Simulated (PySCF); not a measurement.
**Correlation energy of Pb⁺ (lead, charge +1)**

[Xe] 4f14 5d10 6s1 6p1 7s1, high-spin 4P determinant (an excited configuration). All numbers are calculated (PySCF 2.14, scalar relativity by spin-free X2C-1e, in aug-cc-pVQZ-DK3 (10s9p7d4f2g, 118 functions)). Frozen: [Xe] 4f14 5d10; 3 electrons correlated.

```csv
level,correlation energy (mhartree)
CCSD,-10.63
(T),-0.09
CCSD(T),-10.72
```

Diagnostics: T1 = 0.0098, D1 = 0.0230, largest double amplitude 0.035.

Spin-orbit coupling, absent here, splits the open shell strongly. The outer electron is Rydberg-like, and this basis confines it to a smaller radius and binds it less than a complete one would.

Cost of the coupled-cluster step: roughly 18 core-seconds, for 3 correlated electrons.

Iterations:

```
CC2 = 0
CCSD nocc = (np.int64(3), np.int64(0)), nmo = (79, 79)
frozen orbitals [[0, 1, 2, 3, 4, 5, 6, 7, 8, 9, 10, 11, 12, 13, 14, 15, 16, 17, 18, 19, 20, 21, 22, 23, 24, 25, 26, 27, 28, 29, 30, 31, 32, 33, 34, 35, 36, 37, 38], [0, 1, 2, 3, 4, 5, 6, 7, 8, 9, 10, 11, 12, 13, 14, 15, 16, 17, 18, 19, 20, 21, 22, 23, 24, 25, 26, 27, 28, 29, 30, 31, 32, 33, 34, 35, 36, 37, 38]]
max_cycle = 100
direct = 0
conv_tol = 1e-08
conv_tol_normt = 1e-06
diis_space = 8
diis_start_cycle = 0
Init t2, MP2 energy = -0.00715850111985547
Init E_corr(UCCSD) = -0.00715850112023634
cycle = 1  E_corr(UCCSD) = -0.0092679369243784  dE = -0.0021094358  norm(t1,t2) = 0.0276557
cycle = 2  E_corr(UCCSD) = -0.0100153594892064  dE = -0.000747422565  norm(t1,t2) = 0.0126801
cycle = 3  E_corr(UCCSD) = -0.0105490549419409  dE = -0.000533695453  norm(t1,t2) = 0.00695876
cycle = 4  E_corr(UCCSD) = -0.0105411824905942  dE = 7.87245135e-06  norm(t1,t2) = 0.00375274
cycle = 5  E_corr(UCCSD) = -0.0106179262027838  dE = -7.67437122e-05  norm(t1,t2) = 0.00248801
cycle = 6  E_corr(UCCSD) = -0.0106188461505234  dE = -9.1994774e-07  norm(t1,t2) = 0.000987413
cycle = 7  E_corr(UCCSD) = -0.0106313931871475  dE = -1.25470366e-05  norm(t1,t2) = 0.000472142
cycle = 8  E_corr(UCCSD) = -0.0106289406764906  dE = 2.45251066e-06  norm(t1,t2) = 0.000196143
cycle = 9  E_corr(UCCSD) = -0.0106256356688988  dE = 3.30500759e-06  norm(t1,t2) = 0.000200182
cycle = 10  E_corr(UCCSD) = -0.0106270355107052  dE = -1.39984181e-06  norm(t1,t2) = 3.53154e-05
cycle = 11  E_corr(UCCSD) = -0.0106270501594173  dE = -1.46487121e-08  norm(t1,t2) = 1.03472e-05
cycle = 12  E_corr(UCCSD) = -0.0106269757086521  dE = 7.44507652e-08  norm(t1,t2) = 3.32894e-06
cycle = 13  E_corr(UCCSD) = -0.0106269763774953  dE = -6.6884322e-10  norm(t1,t2) = 2.96319e-07
UCCSD converged
E(UCCSD) = -20877.01019488672  E_corr = -0.01062697637749529
UCCSD(T) correction = -8.60394797582738e-05
```
